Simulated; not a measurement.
Coulomb parameter of the 6d shell of the bohrium ion Bh3+ in the model configuration [Rn] 5f14 6d3 7p1, as a second difference U = [E(n + 0.5) + E(n - 0.5) - 2 E(n)] / (0.5)^2 with all orbitals relaxed. "Bare": the charge of the atom changes with n. "Screened": the 7p shell takes up the change at fixed total charge, which measures U(6d,6d) + U(7p,7p) - 2 U(6d,7p). Method: scalar-relativistic Kohn-Sham, BLYP, spin-unpolarised, spherical densities, point nucleus; computed with a radial shooting solver on a logarithmic mesh with Libxc functionals.

| case | configuration | E - E(n) (eV) |
|---|---|---|
| start | [Rn] 5f14 6d3 7p1 | 0.000 |
| bare +0.5 | [Rn] 5f14 6d3.5 7p1 | -15.470 |
| bare -0.5 | [Rn] 5f14 6d2.5 7p1 | 18.245 |
| screened +0.5 | [Rn] 5f14 6d3.5 7p0.5 | -5.475 |
| screened -0.5 | [Rn] 5f14 6d2.5 7p1.5 | 5.852 |

U(bare) = 11.100 eV, U(screened by 7p) = 1.505 eV, against the Slater integral F0(6d,6d) = 13.197 eV with frozen orbitals.

Run times: 5 timed runs behind this took 0.16 to 0.17 s of wall time each (median 0.17 s), on one thread (processor not recorded).
